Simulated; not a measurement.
Spin states of InBr2 ([Br][In][Br]). Each multiplicity (2, 4) was relaxed separately from this start (or a copy with other small noise):

```xyz
3

In     0.8364     0.4544     0.2780
Br    -0.7707     1.3985    -1.5607
Br    -0.0656    -1.8529     1.2827
```

Charge 0. Energies are electronic, without zero-point terms. Only these multiplicities were tried. The multiplicity alone is fixed; the spatial state is the one that the search reached.

**Question.** Give the order of the spin states from PBE/def2-TZVP with def2 ECPs (unrestricted).

**Answer.** Doublet < quartet. The doublet lies lowest; the quartet follows 100.6 kcal/mol above it.

| state | ΔE (kcal/mol) | <S²> | point group | bonding | Hessian |
|---|---|---|---|---|---|
| doublet | 0.0 | 0.75 | C2v | same bonds, bent, 123° | minimum |
| quartet | 100.6 | 3.75 | C2v | same bonds, bent, 113° | minimum |

- doublet: distances In1–Br2 2.543 Å, In1–Br3 2.543 Å; angles at In1 123°.
- quartet: distances In1–Br2 2.703 Å, In1–Br3 2.703 Å; angles at In1 113°.

Spin–orbit coupling is left out, which matters for heavy atoms.
